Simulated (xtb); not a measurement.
xtb input (GFN2-xTB):

```bash
xtb mol.xyz --gfn 2 --ohess tight --chrg 1 --uhf 1
```
mol.xyz:
```
5

Ti     0.02025683     0.03375066    -0.03148821
H      1.27511510    -0.23725491     1.18828744
H     -1.28396759     0.97949317     0.70716404
H     -0.61749632    -1.52688936    -0.43988326
H      0.65925238     0.76547806    -1.35364302
```

End of the output:

```
   ------------------------------------------------------------------------
    298.15    0.496902E-02    0.207232E-01    0.267775E-01   -0.605428E-02
   ------------------------------------------------------------------------

         :::::::::::::::::::::::::::::::::::::::::::::::::::::
         ::                  THERMODYNAMIC                  ::
         :::::::::::::::::::::::::::::::::::::::::::::::::::::
         :: total free energy          -3.139018032602 Eh   ::
         ::.................................................::
         :: total energy               -3.132963750142 Eh   ::
         :: zero point energy           0.015754180098 Eh   ::
         :: G(RRHO) w/o ZPVE           -0.021808462558 Eh   ::
         :: G(RRHO) contrib.           -0.006054282460 Eh   ::
         :::::::::::::::::::::::::::::::::::::::::::::::::::::

optimized geometry written to: xtbopt.xyz

           -------------------------------------------------
          | TOTAL ENERGY               -3.132963750142 Eh   |
          | TOTAL ENTHALPY             -3.112240553974 Eh   |
          | TOTAL FREE ENERGY          -3.139018032602 Eh   |
          | GRADIENT NORM               0.000135712600 Eh/α |
          | HOMO-LUMO GAP               1.545470181917 eV   |
           -------------------------------------------------

------------------------------------------------------------------------
------------------------------------------------------------------------
 total:
 SCF:
 ANC optimizer:
 analytical hessian:
```
